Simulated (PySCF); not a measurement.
Electric field gradients and quadrupole coupling constants

Compound: Cu(CO)Me, C2H3CuO (singlet state).
Cartesian coordinates in Å at the PBE0-D3(BJ)/def2-SVP level; atoms count from 1:
```xyz
7
C2H3CuO angstrom
Cu     0.005   -0.002    0.585
C      0.015   -0.002    2.425
O      0.011    0.005    3.555
C     -0.008    0.000   -1.335
H     -1.034   -0.025   -1.741
H      0.525   -0.877   -1.742
H      0.484    0.899   -1.745
```

Field gradients from the PBE0/pcSseg-1 (pcSseg-2 on Cu) density (PySCF, non-relativistic), principal values in atomic units, ordered |Vxx| ≤ |Vyy| ≤ |Vzz|:

```tsv
atom	Vxx	Vyy	Vzz
Cu1	0.6348	0.6358	-1.2706
O3	0.2647	0.2649	-0.5296
```

Q: Find the asymmetry η = (Vxx − Vyy)/Vzz and the couplings χ = eQV/h (234.96 MHz × Q in barn × V in au), with Q(63Cu) = −0.22 b, Q(17O) = −0.0256 b.

A: 
| atom | environment | nucleus | η | χzz (MHz) | χxx (MHz) | χyy (MHz) |
| --- | --- | --- | --- | --- | --- | --- |
| Cu1 | copper bonded to 2 C | 63Cu | 0.00 | 65.68 | -32.81 | -32.87 |
| O3 | oxygen bonded to C | 17O | 0.00 | 3.186 | -1.592 | -1.593 |

The gradient is axial or nearly so (η below 0.05) at Cu1 and O3. 

Q: What is Vzz at O3 in SI units (1 au = 9.71736 × 10²¹ V/m²)?

A: -0.5296 au = -5.146 × 10²¹ V/m².

Q: And the gradient at the other heavy atoms, for which no coupling is worked out here?

A: 
```tsv
atom	environment	Vzz (au)	η
C2	carbon bonded to Cu and O	-0.856	0.00
C4	carbon bonded to Cu and 3 H	-0.143	0.01
```

Q: What couplings would deuterons (Q(2H) = 0.00286 b) have in place of the hydrogens, at this geometry?

A: 
| atom | bonded to | bond length (Å) | Vzz (au) | η | χzz (kHz) |
| --- | --- | --- | --- | --- | --- |
| H5 | C4 | 1.104 | 0.3030 | 0.06 | 204 |
| H6 | C4 | 1.104 | 0.3025 | 0.06 | 203 |
| H7 | C4 | 1.104 | 0.3028 | 0.06 | 203 |

Geometry: PBE0-D3(BJ)/def2-SVP; no solvent, vibrations or thermal averaging. The basis is small and wasn't made for field gradients, so the couplings can be 20 % off. Field gradients at transition-metal nuclei can change strongly with the functional.

The run behind these numbers computed NMR shieldings as well. Time: 14 s of wall time. Hardware: x86-64 server, one thread (shared host).
